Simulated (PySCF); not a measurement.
Members of one series of related molecules.

All values: PBE0/def2-SVPD (PySCF) at PBE0-D3(BJ)/def2-SVP geometries, gas phase, one conformer each. Core orbitals are frozen in the response; Δα² is half the sum of the squared differences of the principal polarisabilities.

**Question.** Rank by HOMO–LUMO gap, lowest first.
A. `O[SiH2]C(F)F`
B. `NC[SiH2]O`
C. `O[SiH2]CCl`
D. `C[SiH2]O`

**Answer.** B (7.71 eV), C (8.04 eV), A (8.30 eV), D (8.63 eV).

**Question.** Rank by polarisability anisotropy Δα, highest first.
A. `[CH3:1][SiH2:2][OH:3]` with C1–Si2–O3–H 67°
B. `[OH:1][SiH2:2][CH:3]([F:4])[F:5]` with H–O1–Si2–C3 45°, O1–Si2–C3–F4 -51°
C. `[NH2:1][CH2:2][SiH2:3][OH:4]` with H–N1–C2–Si3 -80° and 162°, N1–C2–Si3–O4 -34°, C2–Si3–O4–H 17°
D. `[N:1]#[C:2][SiH2:3][OH:4]` with C2–Si3–O4–H 58°
E. `[OH:1][SiH2:2][CH2:3][Cl:4]` with H–O1–Si2–C3 46°, O1–Si2–C3–Cl4 -54°

**Answer.** D (2.49 Å³), E (2.18 Å³), C (1.45 Å³), A (0.84 Å³), B (0.48 Å³).

**Question.** Rank by mean static polarisability, highest first.
A. `O[SiH2]CCl`
B. `CC(C)O[SiH2]O`
C. `NC[SiH2]O`
D. `O[SiH2]C(F)F`

**Answer.** B (10.64 Å³), A (8.51 Å³), C (7.92 Å³), D (6.70 Å³).

All values together:

| SMILES | formula | μ (D) | HOMO (eV) | LUMO (eV) | α (Å³) | Δα (Å³) | electrons | α per electron (Å³) | ΔSCF removal energy (eV) |
| --- | --- | --- | --- | --- | --- | --- | --- | --- | --- |
| NC[SiH2]O | CH7NOSi | 3.39 | -7.49 | 0.23 | 7.92 | 1.45 | 42 | 0.189 | 9.70 |
| C[SiH2]O | CH6OSi | 1.72 | -8.46 | 0.17 | 6.66 | 0.84 | 34 | 0.196 | 10.69 |
| N#C[SiH2]O | CH3NOSi | 3.05 | -9.64 | -1.25 | 6.64 | 2.49 | 38 | 0.175 | 11.85 |
| O[SiH2]C(F)F | CH4F2OSi | 1.72 | -8.62 | -0.31 | 6.70 | 0.48 | 50 | 0.134 | 10.86 |
| CC(C)O[SiH2]O | C3H10O2Si | 2.16 | -8.14 | 0.22 | 10.64 | 2.11 | 58 | 0.184 | – |
| O[SiH2]CCl | CH5ClOSi | 1.34 | -8.33 | -0.30 | 8.51 | 2.18 | 50 | 0.170 | 10.47 |

Conformers: `[NH2:1][CH2:2][SiH2:3][OH:4]` with H–N1–C2–Si3 -80° and 162°, N1–C2–Si3–O4 -34°, C2–Si3–O4–H 17°; `[CH3:1][SiH2:2][OH:3]` with C1–Si2–O3–H 67°; `[N:1]#[C:2][SiH2:3][OH:4]` with C2–Si3–O4–H 58°; `[OH:1][SiH2:2][CH:3]([F:4])[F:5]` with H–O1–Si2–C3 45°, O1–Si2–C3–F4 -51°; `[CH3:1][CH:2]([CH3:3])[O:4][SiH2:5][OH:6]` with C1–C2–O4–Si5 -152°, C2–O4–Si5–O6 142°, O4–Si5–O6–H -52°; `[OH:1][SiH2:2][CH2:3][Cl:4]` with H–O1–Si2–C3 46°, O1–Si2–C3–Cl4 -54°.

A dash marks a removal energy that wasn't run or isn't settled.

**Question.** By how much does the ΔSCF value exceed −ε(HOMO) over the species that have both?

**Answer.** By 2.14 to 2.24 eV, 2.21 eV on average, over 5 species.

Cost: 6 timed runs behind this (TDDFT PBE0/def2-SVPD; inputs of 7 to 16 atoms) took 23 to 58 s of wall time each (median 43 s), on one thread (processor not recorded).
